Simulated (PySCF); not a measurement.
Computed properties of C3H3ClF4, SMILES F[C@H](CCl)C(F)(F)F

C₃H₃ClF₄, SMILES ClC[C@@H](F)C(F)(F)F. The structure is a stationary point at r2SCAN-D4/def2-SVP. The structure was generated by enumeration; whether it is a known compound was not checked. Other conformers were not sampled. All values are computed for the isolated molecule unless a solvent is named; none is compared with measurement here.

**Structure.** All 27 harmonic modes at r2SCAN-D4/def2-SVP (PySCF) are real, so it is a minimum. With heavy atoms numbered as in [F:1][C@H:2]([CH2:3][Cl:4])[C:5]([F:6])([F:7])[F:8], the shortest bond between them is C5–F7 at 1.329 Å and the longest C3–Cl4 at 1.788 Å.

**Vibrations.** The strongest infrared lines (harmonic, unscaled, degenerate partners summed) lie at 1203 cm⁻¹ (285 km/mol, C 71 %, F 22 %), 1324 cm⁻¹ (161 km/mol, C 59 %, H 31 %, F 10 %), 1183 cm⁻¹ (152 km/mol, C 57 %, H 24 %, F 19 %). The softest mode is at 46 cm⁻¹ and the zero-point energy is 40.5 kcal/mol.

**Electronic structure.** PBE0/def2-TZVP (PySCF) places the frontier levels at -8.86 and 0.33 eV, a gap of 9.19 eV, and gives a dipole moment of 2.99 D. PBE/def2-TZVP (PySCF) at the same geometry gives -7.39 and -0.80 eV, so its gap is 2.60 eV narrower. An orbital gap is neither the optical nor the fundamental gap.

**Excitations.** TDA-CAM-B3LYP/def2-SVPD (PySCF) has S1 at 7.36 eV (168 nm, f = 0.002, weak); the most intense of the 6 singlets computed lies at 9.47 eV (f = 0.04). T1 (TDA) is at 6.56 eV, 0.80 eV under S1. TDA-PBE/def2-SVPD (PySCF) puts S1 at 6.87 eV. No vertical singlet excitation falls in the visible range (under 3.1 eV).

**NMR.** GIAO shifts at PBE0/pcSseg-1 (PySCF) (non-relativistic, atoms alike by connectivity averaged): ¹³C from 48.9 to 131.2 ppm against TMS; ¹H from 4.0 to 4.8 ppm against TMS; ¹⁹F from -233.8 to -94.3 ppm against CFCl3. Without spin–orbit terms, shifts of atoms bonded to Cl or Br come out too high.
